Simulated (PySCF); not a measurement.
The aim was a calculation of CH$_{3}$BCl$_{2}$ (SMILES CB(Cl)Cl), singlet, at a GFN2-xTB geometry with HF/6-31G*, IEF-PCM(water) in PySCF.

Here is a job for PySCF.
```python
from pyscf import gto, scf, solvent

mol = gto.Mole()
mol.atom = '''
    B    -0.20108501    0.16361280   -0.16112342
    Cl    1.41904673   -0.06628085   -0.69366466
    Cl   -0.67274080   -0.55528024    1.32610956
    C    -1.21620893    1.01107967   -1.02709883
    H    -2.19280592    1.10677641   -0.56127869
    H    -1.35866108    0.56186831   -2.00919821
    H    -0.83305510    2.01335184   -1.21287611
'''
mol.basis = '6-31g*'
mol.verbose = 3
mol.build()

mf = scf.RHF(mol)
mf = mf.PCM()
mf.with_solvent.method = 'IEF-PCM'
mf.with_solvent.eps = 1.78
mf.kernel()
```

The log (banner, timings and long lists left out):

```
WARN: PCM is an experimental feature. It is still in testing.
Features and APIs may be changed in the future.

converged SCF energy = -983.354672334291
```

**Question.** Diagnose this run.

**Answer.** The optical dielectric constant of water was typed for the static one. The run ends without an error, but with the wrong result: -983.35467 Eh against -983.35657 Eh for the correct input (1.19 kcal/mol). Mend: 78.3553.
```diff
 mf.with_solvent.method = 'IEF-PCM'
-mf.with_solvent.eps = 1.78
+mf.with_solvent.eps = 78.3553
 mf.kernel()
```
